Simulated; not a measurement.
Results of a calculation; reference values are marked as such.
Species: Rn+. Configuration: [Xe] 4f14 5d9 6s2 6p6 (not the ground configuration).

Level of theory: scalar-relativistic Kohn-Sham, SCAN, spin-polarised, spherical densities, finite nucleus; open shells are filled with parallel spins first (spin-orbit coupling, left out, can overturn this in heavy ions); meta-GGA in the generalised Kohn-Sham scheme; Fermi nuclear charge, rms radius 5.6915 fm (a radial shooting solver on a logarithmic mesh with Libxc functionals).

Energy parts (hartree):
part                       energy
total                 -23549.0407
kinetic                26986.6007
electron-nucleus      -59018.2148
Hartree                 8902.9727
exchange-correlation    -420.3993

Orbitals (lengths in bohr, moments of r in powers of bohr; r(90%) holds 90 % of the orbital's charge):
orbital  occ.  eigenvalue (hartree)      <r^2>  r(90%)
1s up       1             -3626.479  0.0003153  0.0277
1s down     1             -3626.479  0.0003153  0.0277
2s up       1             -662.1117   0.004749  0.0985
2s down     1             -662.1078   0.004749  0.0985
2p up       3             -561.5612   0.004118  0.0947
2p down     3             -561.5571   0.004118  0.0947
3s up       1             -163.3868    0.03043   0.239
3s down     1             -163.3849    0.03043   0.239
3p up       3             -134.8140    0.03194   0.248
3p down     3             -134.8115    0.03194   0.248
3d up       5             -107.3306    0.02655   0.233
3d down     5             -107.3265    0.02655   0.233
4s up       1             -39.69140     0.1433   0.510
4s down     1             -39.68391     0.1433   0.510
4p up       3             -30.29503     0.1650   0.551
4p down     3             -30.28849     0.1650   0.551
4d up       5             -19.91863     0.1830   0.591
4d down     5             -19.91124     0.1830   0.591
4f up       7              -8.65327     0.1961   0.638
4f down     7              -8.64515     0.1959   0.638
5s up       1              -8.12510     0.6601    1.09
5s down     1              -8.07265     0.6589    1.09
5p up       3              -5.37465     0.8425    1.24
5p down     3              -5.32011     0.8442    1.24
5d up       5              -2.27752      1.278    1.56
5d down     4              -2.23614      1.291    1.57
6s up       1              -1.23754      3.663    2.60
6s down     1              -1.23768      3.660    2.60
6p up       3              -0.64924      5.741    3.28
6p down     3              -0.64509      5.774    3.30

The highest occupied level is 6p down at -17.554 eV. The spin density at the nucleus is -18.90 e/bohr^3 (1s -0.48, 2s -0.56, 3s -0.10, 4s 4.29, 5s -18.54, 6s -3.52). The density falls to 0.001 e/bohr^3 at r = 4.22 bohr. Spin moment in Bohr magnetons: 1. The electron density at the nucleus is 4.092e+06 e/bohr^3 (large components only).

Timing: the run behind this needed 0.41 s of wall time on one thread (processor not recorded).
